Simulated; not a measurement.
Reaction (redistribution): `[NH2][Mo]([NH2])(=[O])=[S]` + `C[CH2][In]([F])[SH]` → `[NH2][Mo](=[O])([F])=[S]` + `C[CH2][In]([NH2])[SH]`

Calculated with an electronic-structure code (gas phase, PBE0-D4/def2-TZVP geometries, no zero-point term in ΔE). CCSD(T)/CBS adds triple-zeta CCSD(T) − MP2 to the extrapolated MP2 energy (def2 sets, frozen cores). DFT in def2-TZVPP. B3LYP here is the variant with VWN-RPA as its local correlation; programs differ in this. def2 core potentials past Kr. For In, Mo outer-core shells are correlated without core-valence functions, which leaves a few kJ/mol of doubt a bond. One conformer a species, not always the lowest.

| level | ΔE (kJ/mol) | difference from CCSD(T)/CBS |
| --- | --- | --- |
| PBE-D4 | 4.3 | -0.6 |
| r2SCAN-D4 | 2.8 | -2.1 |
| PBE0-D4 | 5.7 | 0.8 |
| ωB97X-V | 1.7 | -3.2 |
| ωB97M-V | 2.6 | -2.3 |
| PBE | 3.3 | -1.6 |
| PBE0 | 4.9 | 0.0 |
| B3LYP | 6.6 | 1.7 |
| HF/def2-TZVPP | 10.5 | 5.6 |
| MP2/def2-TZVPP | 2.1 | -2.8 |
| SCS-MP2/def2-TZVPP | 1.8 | -3.1 |
| CCSD/def2-TZVPP | 3.5 | -1.4 |
| HF/def2-QZVPP | 10.8 | 5.9 |
| MP2/def2-QZVPP | 3.5 | -1.4 |
| SCS-MP2/def2-QZVPP | 3.2 | -1.7 |
| HF/CBS(def2) | 10.8 | 5.9 |
| CCSD(T)/CBS | 4.9 | 0 |

Largest T1 diagnostic among the species: 0.025, so the coupled-cluster value is less sure than usual.

In def2-TZVPP, CCSD(T) changes the Hartree–Fock value by −7.9 kJ/mol (the triples alone add −0.9 kJ/mol) and MP2 changes it by −8.4 kJ/mol.

CCSD(T)/CBS has its own doubt, a few kJ/mol and more with outer-core shells, so smaller differences from it don't rank the levels.

Wall-clock times of runs on species here (7 to 13 atoms): PBE-D4/def2-TZVPP single point (4 runs), 2.3 to 5.5 s each on 2 to 4 threads, plus one NVIDIA H100 GPU for one of the runs; CCSD(T)/def2-TZVPP single point (4 runs), 11 s to 9.9 min each on 2 to 4 threads, plus one NVIDIA H100 GPU for one of the runs. They ran on various AMD EPYC, Arm Neoverse and Intel Xeon processors (where recorded). Some hosts and some GPUs were shared with other jobs. The program was a development build.
